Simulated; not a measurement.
An input meant for SiEt(NCO)3 (C₅H₅N₃O₃Si) (charge 0, singlet).

```yaml
crystal:
  periodic: [false, false, false]
  atoms:
    - {symbol: Si, position_ang: [-0.186662, -0.290639, -0.400388]}
    - {symbol: C, position_ang: [-0.141783, -0.302293, 1.450967]}
    - {symbol: C, position_ang: [0.599107, 0.889950, 2.065035]}
    - {symbol: H, position_ang: [0.318539, -1.257377, 1.763486]}
    - {symbol: H, position_ang: [-1.187425, -0.342262, 1.807035]}
    - {symbol: H, position_ang: [0.599686, 0.838107, 3.164746]}
    - {symbol: H, position_ang: [1.649488, 0.923492, 1.734331]}
    - {symbol: H, position_ang: [0.131889, 1.845863, 1.779115]}
    - {symbol: N, position_ang: [1.401202, -0.316116, -1.042694]}
    - {symbol: C, position_ang: [2.488262, -0.285052, -1.555762]}
    - {symbol: O, position_ang: [3.552378, -0.260759, -2.044503]}
    - {symbol: N, position_ang: [-0.966563, 1.122082, -0.975424]}
    - {symbol: C, position_ang: [-1.468642, 2.108981, -1.444089]}
    - {symbol: O, position_ang: [-1.963952, 3.072364, -1.889380]}
    - {symbol: N, position_ang: [-1.030520, -1.651868, -1.001035]}
    - {symbol: C, position_ang: [-1.612831, -2.588913, -1.478545]}
    - {symbol: O, position_ang: [-2.182152, -3.505590, -1.932895]}
basis:
  gaussian: {orbitals: def2-mTZVP}
magnetization: {spin_polarized: true, initial_magnetization: 1}
hamiltonian: {xc: {name: rPW86-PBE}, dispersion: d3bj}
scf: {omitted_lower_state_checks: [starts]}
```

```sh
$ dft run in.yaml --threads 4 --pin off --events-out ev --progress --plain --max-ram 6963MiB
```

It prints (some lines left out):

```
Error: a molecule whose nuclei and cores have a total charge of 94 cannot have a net charge of 0 together with 1 unpaired electrons
```

Q: Something in this input is off. What?

A: The number of unpaired electrons doesn't fit the electron count. The input was rejected before any iteration.

Cost: the calculation behind this (17 atoms in its input) lasted 0.05 s of wall time on 4 threads of Arm Neoverse V2. The host was shared, so the time is rough. The program was a development build.
